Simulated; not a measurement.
`CS[SiH](N)[SiH3]` → `CS[SiH3]` + `N[SiH]`  (silylene formation by 1,1-elimination)

Calculated with an electronic-structure code (gas phase, PBE0-D4/def2-TZVP geometries, no zero-point term in ΔE). CCSD(T)/CBS adds triple-zeta CCSD(T) − MP2 to the extrapolated MP2 energy (def2 sets, frozen cores). This one scheme is used for every species. Functionals use def2-TZVPP. One conformer a species, not always the lowest.

```
           species  ωB97X-V energy (Eh)
`CS[SiH](N)[SiH3]`          -1075.39675
        `CS[SiH3]`           -729.33485
          `N[SiH]`           -345.99487
```

(1) Work out ΔE.

Largest T1 diagnostic among the species: 0.015.

Results:

(1) ΔE = (-729.33485) + (-345.99487) − (-1075.39675) = 0.06703 Eh = +1.82 eV. CCSD(T)/CBS gives +1.74 eV.

From PBE to PBE0 (25 % exact exchange), in def2-TZVPP and without D4, ΔE moves by +0.11 eV. In def2-TZVPP, CCSD(T) changes the Hartree–Fock value by +0.19 eV (the triples alone add +0.04 eV) and MP2 changes it by +0.31 eV. The D4 term adds +0.22 eV with B3LYP and +0.13 eV with PBE0; it sums over pairs of atoms, weighted by their polarisabilities, and B3LYP, whose exchange is more repulsive, gets the larger term.

B3LYP here is the variant with VWN-RPA as its local correlation; programs differ in this.

Wall times of runs on species here (5 to 14 atoms): PBE0-D4/def2-TZVPP single point (3 runs), 0.96 to 2.6 s each on 2 to 4 threads, plus one NVIDIA H100 GPU for one of the runs; PBE0-D4/def2-TZVP vibrational analysis (2 runs), 22 to 39 s each on 2 to 4 threads. They ran on AMD EPYC 7R13 or Arm Neoverse V2. The hosts and some GPUs were shared, so the times are rough. The program was a development build.
